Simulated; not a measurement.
`O[SiH]1C[SiH2]1` + NH₃ → `N[SiH]1C[SiH2]1` + H₂O at 400 K and 1 bar (ligand exchange at the Si–O bond).

Calculated with an electronic-structure code (gas phase, PBE0-D4/def2-TZVP geometries, no zero-point term in ΔE). CCSD(T)/CBS adds triple-zeta CCSD(T) − MP2 to the extrapolated MP2 energy (def2 sets, frozen cores). This one scheme is used for every species. One conformer a species, not always the lowest. Close contacts that the SMILES don't draw, and that count in the energies: H···Si 1.63 Å in `O[SiH]1C[SiH2]1`.

```
          species  CCSD(T)/CBS energy (Eh)  H − E (kJ/mol)  S (J/(mol·K))
`O[SiH]1C[SiH2]1`               -694.98847           203.5          352.7
              NH₃                -56.50880           104.2          203.1
`N[SiH]1C[SiH2]1`               -675.11134           236.1          371.7
              H₂O                -76.37941            69.8          198.6
```

H − E and S are ideal-gas, rigid-rotor, harmonic terms from PBE0-D4/def2-TZVP, for one conformer and one mirror image of each species. 1 Eh = 2625.50 kJ/mol, R = 8.31446 J/(mol·K).

Task: By hand: ΔE, ΔH, ΔS and ΔG.

Result: ΔE = (-675.11134) + (-76.37941) − (-694.98847) − (-56.50880) = 0.00652 Eh = 17.1 kJ/mol. Δ(H − E) = 236.1 + 69.8 − 203.5 − 104.2 = -1.8, so ΔH = 15.3 kJ/mol. ΔS = 371.7 + 198.6 − 352.7 − 203.1 = 14.5 J/(mol·K). ΔG = 15.3 − 400 × (14.5)/1000 = 9.5 kJ/mol.

Task: By hand: the equilibrium constant, and the temperature at which ΔG would vanish if ΔH and ΔS stayed fixed.

Result: log₁₀ K = −ΔG/(RT ln 10) = -1.2. ΔG = 0 at ΔH/ΔS = 1055 K, though so small a ΔS makes that figure unsure.

TΔS isn't small against ΔH here. A doubt of 5 kJ/mol in ΔE shifts log₁₀ K by 0.7 here. Other conformers and mirror images would add mixing entropy, several J/(mol·K) or more a flexible species. These are equilibria of isolated gas molecules and say nothing of rates. Largest T1 diagnostic: 0.014 (customary marks: 0.02 for closed shells, 0.045 for open ones).

Wall-clock times of runs on species here (3 to 11 atoms): PBE0-D4/def2-TZVP relaxation (4 runs), 0.8 to 36 s each; PBE0-D4/def2-TZVP vibrational analysis (4 runs), 0.8 s to 2.3 min each. They ran on 2 threads of various AMD EPYC, Arm Neoverse and Intel Xeon processors (where recorded). Some hosts were shared with other jobs. The program was a development build.
